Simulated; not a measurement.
System: CH3F3GeO (charge 0, singlet). 
Geometry from a B3LYP-D3(BJ)/def2-TZVP optimisation:
```xyz
9

C     -2.4285    -0.3701    -0.0785
O     -1.1409    -0.7057    -0.6232
Ge     0.3024     0.0298    -0.0081
F      0.2950     1.7382    -0.1730
F      0.5439    -0.2845     1.6618
F      1.6404    -0.5861    -0.8688
H     -3.1567    -0.9606    -0.6307
H     -2.6492     0.6903    -0.2136
H     -2.4872    -0.6265     0.9808
```
Charge 0, spin multiplicity 1.

Computed values are from the program. Correlated levels leave the core frozen unless marked. UHF or UKS for open shells. No spin-orbit coupling. The frozen core is the preceding noble-gas configuration, with the filled d and f shells of earlier blocks. No relativistic terms. CBS marks a two-point X^-3 extrapolation of the correlation energy; Hartree-Fock from the larger set. [CCSD(T)-MP2]/basis is that difference in the basis named.

The atomisation energy De comes out as 3519.5 kJ/mol at CCSD(T)/CBS(aug-cc-pVTZ,aug-cc-pVQZ). The vertical ionisation energy (to the doublet) is 12.24 eV at RI-MP2/CBS(aug-cc-pVTZ,aug-cc-pVQZ)+[CCSD(T)-MP2]/aug-cc-pVTZ. The vertical triplet-singlet gap is 6.98 eV at RI-MP2/CBS(aug-cc-pVTZ,aug-cc-pVQZ)+[CCSD(T)-MP2]/aug-cc-pVTZ. The total energy is -2490.0659 Eh at CCSD(T)/CBS(aug-cc-pVTZ,aug-cc-pVQZ). The dipole moment is 2.74 D at CCSD(T)/aug-cc-pVDZ and the T1 diagnostic is 0.012 at CCSD/aug-cc-pVQZ.
